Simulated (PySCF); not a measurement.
Screening by computed properties: pick the candidate that meets the target.

Species are written as SMILES; each is one conformer at its optimised geometry, gas phase, non-relativistic unless stated. Electronic properties by PySCF.

Dipoles, sizes and rotational constants follow the conformer. The torsions of the flexible species, by atom-mapped SMILES:
- `[CH3:1][CH:2]([CH3:3])[C:4]1=[CH:5][P:6]1[CH:7]([CH3:8])[CH3:9]`: C1–C2–C4–C5 -146°, C5–P6–C7–C8 -85°
- `[CH3:1][O:2][c:3]1[cH:4][cH:5][cH:6][c:7]2[c:8]1[CH2:9][CH2:10]2`: C1–O2–C3–C4 0°
- `[CH3:1][C:2]([CH3:3])([CH3:4])[SiH2:5][S:6][SiH3:7]`: C1–C2–Si5–S6 180°, C2–Si5–S6–Si7 180°
- `[CH2:1]1[CH2:2][CH:3]([C@:4]23[CH2:5][C@H:6]([CH2:7]2)[CH2:8]3)[CH2:9]1`: C2–C3–C4–C5 -69°
- `[CH2:1]=[CH:2][CH2:3][P:4]([CH2:5][CH3:6])[C:7](=[CH2:8])[CH3:9]`: C1–C2–C3–P4 113°, C2–C3–P4–C5 -78°, C3–P4–C5–C6 -174°, C3–P4–C7–C8 -151°
- `[CH2:1]=[CH:2]/[CH:3]=[P:4]/[CH2:5][C:6]([CH3:7])([CH3:8])[CH3:9]`: C1–C2–C3–P4 180°, C3–P4–C5–C6 180°, P4–C5–C6–C7 180°
- `[CH3:1][CH2:2][c:3]1[cH:4][cH:5][cH:6][cH:7][c:8]1[CH:9]=[O:10]`: C1–C2–C3–C4 -95°, C7–C8–C9–O10 176°

Question: Wanted: HOMO energy above -6.3 eV (PBE0/pcSseg-1) and smallest rotational constant below 1 GHz (GFN2-xTB), at GFN2-xTB geometries. Which candidate meets both?
A. `C1CC(C23CC(C2)C3)C1`
B. `CC(C)C1=CP1C(C)C`
C. `CC(C)(C)[SiH2]S[SiH3]`
D. `COc1cccc2c1CC2`

Answer: B. Computed values:
| species | HOMO energy | smallest rotational constant |
| --- | --- | --- |
| C1CC(C23CC(C2)C3)C1 | -7.85 eV | 1.069 GHz |
| CC(C)(C)[SiH2]S[SiH3] | -7.19 eV | 0.648 GHz |
| COc1cccc2c1CC2 | -6.35 eV | 0.793 GHz |
| CC(C)C1=CP1C(C)C | -6.22 eV | 0.727 GHz |

Question: Wanted: HOMO–LUMO gap below 5 eV (PBE0/pcSseg-1) and dipole moment below 2.4 D (PBE0/pcSseg-1), at GFN2-xTB geometries. Which candidate meets both?
A. `CC(C)C1=CP1C(C)C`
B. `C=CCP(CC)C(=C)C`
C. `C=C/C=P/CC(C)(C)C`
D. `C1CC(C23CC(C2)C3)C1`
E. `CCc1ccccc1C=O`

Answer: C. Computed values:
```csv
species,HOMO–LUMO gap,dipole moment
C=C/C=P/CC(C)(C)C,4.47 eV,1.20 D
CCc1ccccc1C=O,5.54 eV,2.97 D
CC(C)C1=CP1C(C)C,6.17 eV,1.90 D
C=CCP(CC)C(=C)C,6.49 eV,1.38 D
C1CC(C23CC(C2)C3)C1,9.33 eV,0.17 D
```

Cost: 7 timed runs behind this (PBE0/pcSseg-1 NMR shielding; inputs of 20 to 24 atoms) took 33 to 93 s of wall time each (median 66 s), on one thread of various Arm Neoverse and Intel Xeon processors (where recorded). Some hosts were shared with other jobs.
